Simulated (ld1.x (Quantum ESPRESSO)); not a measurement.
# Br: ultrasoft pseudisation with PBE, fully relativistic reference atom.

```json
{"Element": "Br", "Generator": "ld1.x (Quantum ESPRESSO) 7.5", "Type": "ultrasoft", "Functional": "PBE", "Relativity": "fully relativistic", "Frozen core": "[Ar] 3d10", "Valence charge": "7", "Reference configuration": "4s2 4p5", "Partial waves": "4s (bound): rcut 0.85, rcutus 1.10 bohr; 4s channel at 0.05 Ry: rcut 0.85, rcutus 1.10 bohr; 4p (bound): rcut 1.05, rcutus 1.35 bohr; 4p channel at 0.1 Ry: rcut 1.05, rcutus 1.35 bohr; 4d channel at 0.3 Ry: rcut 1.00, rcutus 1.05 bohr; 4d channel at 1.25 Ry: rcut 1.00, rcutus 1.05 bohr", "Local potential": "all-electron potential smoothed inside 1.25 bohr (lloc = -1)", "Core correction": "Bessel-smoothed model core inside 0.50 bohr", "Augmentation charge": "built from norm-conserving waves at rcut, not smoothed further"}
```

Open shells are filled in proportion to 2j + 1 (rel_dist='average').

Q: Is a potential produced?

A: No. ld1.x (Quantum ESPRESSO) 7.5 stopped with "run_pseudo: Errors in PS-KS equation": the pseudo-atom solver did not find the valence states with the expected number of nodes, which is the usual sign of a ghost state. Before that it printed "Warning: n=1, l=0 expected 0 nodes, found 1".

The run behind this lasted 1.4 s of wall time on one thread (processor not recorded).
